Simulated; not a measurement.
The cluster B2O4H2, relaxed as a singlet with RKS PBE0-D4/def2-SVP, starting from the GFN1-xTB geometry. Force threshold 0.02 eV/Å.

The structure holds one bond between oxygen atoms, so isomers without such links may lie far lower. Another isomer (singlet) lies 2.23 eV lower at PBE0-D4/def2-TZVP; other spin states weren't run for this one.

Start:

```
atom   x (Å)   y (Å)   z (Å)
  B1  -0.817   0.538   1.308
  B2   0.851  -0.371  -0.865
  O3   0.488   0.413   1.441
  O4  -0.424  -0.415  -1.267
  O5   1.326   0.006   0.372
  O6  -2.006   0.668   1.280
  H7   1.728  -0.670  -1.587
  H8  -1.147  -0.169  -0.681
```

Task: Estimate the energy that the relaxation releases and the steps that it takes.

Result: 8.4 kcal/mol, in 32 steps; 37 s on 4 threads of Intel Xeon Platinum 8259CL on a shared host. The force fell under the threshold at step 29, but the optimiser went on. No frequencies were taken in this run, so the end may be a saddle point.

Task: Does the start keep its bonding?

Result: By distances, no bond broke or formed. The bond that changes most is B2–H7, from 1.17 to 1.20 Å (atoms count from 1). A close non-bonded pair moves further: B1–H8, from 2.14 to 3.48 Å.

Task: Predict the relaxed structure.

Result: 
```csv
atom,x (Å),y (Å),z (Å)
B1,-0.935,1.054,1.574
B2,0.896,-0.417,-0.995
O3,-0.646,0.133,0.644
O4,0.100,-1.431,-1.341
O5,0.614,0.475,0.029
O6,-1.270,1.838,2.428
H7,1.939,-0.174,-1.540
H8,-0.698,-1.478,-0.798
```
Bond lengths: 4 × B–O 1.21 to 1.39 Å; 1 × O–O 1.44 Å; 1 × H–O 0.97 Å; 1 × B–H 1.20 Å.
